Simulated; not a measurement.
Results of a calculation; reference values are marked as such.
Species: the platinum ion Pt2+. Configuration: [Kr] 4d10 4f14 5s1 5p6 5d8 6s1 (not the ground configuration).

Code: a radial shooting solver on a logarithmic mesh with Libxc functionals. Model: Dirac Kohn-Sham, BLYP, spin-unpolarised, spherical densities, finite nucleus; open shells are shared between the two j in proportion to 2j + 1; Fermi nuclear charge, rms radius 5.427 fm.

Energy parts (Ry):
| part | energy |
|---|---|
| total | -36878.1120 |
| kinetic | 42165.8907 |
| electron-nucleus | -92545.4286 |
| Hartree | 14215.6032 |
| exchange-correlation | -714.1773 |

Orbitals (lengths in bohr, moments of r in powers of bohr; <r^-3> diverges for s and p1/2; r(90%) holds 90 % of the orbital's charge):
orbital,occ.,eigenvalue (Ry),<r^-3>,r(90%)
1s1/2,2,-5755.678,-,0.0313
2s1/2,2,-1012.186,-,0.112
2p1/2,2,-970.5478,-,0.0984
2p3/2,4,-843.4369,19620,0.110
3s1/2,2,-239.3505,-,0.275
3p1/2,2,-220.5859,-,0.266
3p3/2,4,-192.6457,4537,0.288
3d3/2,4,-161.2739,790.8,0.261
3d5/2,6,-155.2506,659.3,0.267
4s1/2,2,-53.08312,-,0.596
4p1/2,2,-45.10962,-,0.607
4p3/2,4,-38.45176,1083,0.656
4d3/2,4,-25.36147,168.6,0.690
4d5/2,6,-24.12275,137.5,0.706
4f5/2,6,-7.39149,28.07,0.823
4f7/2,8,-7.13641,26.69,0.834
5s1/2,1,-9.45776,-,1.35
5p1/2,2,-6.87794,-,1.48
5p3/2,4,-5.73397,183.4,1.61
5d3/2,3.2,-2.24833,17.29,2.23
5d5/2,4.8,-2.12488,13.71,2.31
6s1/2,1,-1.74977,-,3.50
6p1/2,0,-1.22931,-,4.20
6p3/2,0,-1.10965,19.31,4.54

The highest occupied level is 6s1/2 at -23.807 eV. Summed over all electrons, <r^2> = 45.77 bohr^2, which gives a Langevin (diamagnetic) susceptibility term of -36.2 x 10^-6 cm^3/mol. The electron density at the nucleus is 1.974e+06 e/bohr^3. The density falls to 0.001 e/bohr^3 at r = 3.77 bohr.

The run behind this took 0.25 s of wall time on one thread (processor not recorded).
